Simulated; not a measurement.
A set of 12 reactions (ligand exchange), with CCSD(T)/CBS values in kJ/mol:

| reaction | ΔE |
| --- | --- |
| `CB(N)[SiH2]C#N` + H₂Te → `CB(N)[TeH]` + `N#C[SiH3]` | -60.0 |
| `O[SiH2][O][GeH3]` + `[OH][GeH2][F]` → `[F][GeH2][O][GeH3]` + `O[SiH2]O` | 2.4 |
| `BN(B)CC=C` + `C[O][AlH][NH2]` → `B[NH][AlH][O]C` + `BNCC=C` | -25.3 |
| `CCN[SiH2]Cl` + `N[SiH2][SiH3]` → `[SiH3][SiH2]N[SiH2]Cl` + `CCN` | -5.9 |
| `O=C=N[Si](F)(F)F` + CH₃OH → `CO[Si](F)(F)F` + `N=C=O` | -18.0 |
| `C[O][Ga]([NH2])[NH2]` + NH₃ → `[NH2][Ga]([NH2])[NH2]` + CH₃OH | 20.0 |
| `C[SiH](C)Br` + `CNC` → `CN(C)[SiH](C)C` + HBr | 58.4 |
| `ClC[SiH2][TeH]` + HCl → `ClC[SiH2]Cl` + H₂Te | -32.3 |
| `BS[SiH](C)Cl` + `CC(N)O` → `BNC(C)O` + `C[SiH](S)Cl` | -60.4 |
| `F[SiH2][SiH2]S` + HCl → `F[SiH2][SiH2]Cl` + H₂S | -34.5 |
| `C[SiH](Cl)Cl` + `OC=S` → `C[SiH](Cl)OC=S` + HCl | 5.3 |
| `C[Si](O)(S)BF` + H₂S → `FBS` + `C[SiH](O)S` | -113.5 |

Program: an electronic-structure code. Geometries: PBE0-D4/def2-TZVP. ΔE: electronic, gas phase. CCSD(T)/CBS adds triple-zeta CCSD(T) − MP2 to the extrapolated MP2 energy (def2 sets, frozen cores). This one scheme is used for every species. Functionals use def2-TZVPP. B3LYP here is the variant with VWN-RPA as its local correlation; programs differ in this. Elements past krypton have def2 core potentials. For Br, Ga, Ge, Te outer-core shells are correlated without core-valence functions, which leaves a few kJ/mol of doubt a bond. Scalar relativity is left out up to krypton. One conformer a species, not always the lowest.

Question: Give the mean, mean absolute and largest difference (level minus CCSD(T)/CBS, kJ/mol) for: PBE0-D4, B3LYP-D4, ωB97X-V, ωB97M-V, r2SCAN, B3LYP, HF/def2-TZVPP, SCS-MP2/def2-TZVPP, CCSD/def2-TZVPP, CCSD(T)/def2-TZVPP, HF/def2-QZVPP, HF/CBS(def2), MP2/CBS(def2), CCSD/CBS(def2). (Estimate.)

Answer: the program gave:
```json
{"level": "PBE0-D4", "mean": "2.3", "mean absolute": "3.7", "largest": "11.0"}
{"level": "B3LYP-D4", "mean": "0.5", "mean absolute": "3.1", "largest": "9.6"}
{"level": "ωB97X-V", "mean": "0.6", "mean absolute": "2.7", "largest": "9.6"}
{"level": "ωB97M-V", "mean": "-0.5", "mean absolute": "3.0", "largest": "-8.6"}
{"level": "r2SCAN", "mean": "0.6", "mean absolute": "4.1", "largest": "-9.3"}
{"level": "B3LYP", "mean": "0.3", "mean absolute": "4.8", "largest": "10.3"}
{"level": "HF/def2-TZVPP", "mean": "-0.4", "mean absolute": "7.3", "largest": "-18.8"}
{"level": "SCS-MP2/def2-TZVPP", "mean": "-1.0", "mean absolute": "2.9", "largest": "-5.0"}
{"level": "CCSD/def2-TZVPP", "mean": "-0.6", "mean absolute": "2.6", "largest": "-6.3"}
{"level": "CCSD(T)/def2-TZVPP", "mean": "-0.6", "mean absolute": "2.4", "largest": "-6.2"}
{"level": "HF/def2-QZVPP", "mean": "-0.7", "mean absolute": "7.4", "largest": "-19.1"}
{"level": "HF/CBS(def2)", "mean": "-0.7", "mean absolute": "7.4", "largest": "-19.2"}
{"level": "MP2/CBS(def2)", "mean": "-0.2", "mean absolute": "3.3", "largest": "-12.2"}
{"level": "CCSD/CBS(def2)", "mean": "0.0", "mean absolute": "1.3", "largest": "2.8"}
```

The largest T1 diagnostic in the set is 0.018, for `N=C=O` (customary mark 0.02).

CCSD(T)/CBS is a level of theory with its own doubt, and the functionals carry their triple-zeta basis error, so these figures describe this set and don't rank the functionals.

Wall times of runs on species here (2 to 19 atoms): PBE0-D4/def2-TZVPP single point (43 runs), 0.2 to 12 s each on 2 to 4 threads, plus one NVIDIA H100 GPU for 2 of the runs; B97M-V/def2-TZVPP single point (34 runs), 0.55 to 24 s each on 2 to 4 threads, plus one NVIDIA H100 GPU for one of the runs; wB97M-V/def2-TZVPP single point (43 runs), 0.7 to 31 s each on 2 to 4 threads, plus one NVIDIA H100 GPU for 2 of the runs; MP2/def2-QZVPP single point (29 runs), 3.4 to 75 s each on 2 to 4 threads, plus one NVIDIA H100 GPU for 2 of the runs; PBE0-D4/def2-TZVP relaxation (43 runs), 0.6 s to 9 min each on 2 to 4 threads, plus one NVIDIA H100 GPU for 2 of the runs; PBE0-D4/def2-TZVP vibrational analysis (31 runs), 1.5 s to 8.5 min each on 2 to 4 threads. They ran on various AMD EPYC, Arm Neoverse and Intel Xeon processors (where recorded). Some hosts and some GPUs were shared, so the times are rough. The program was a development build.
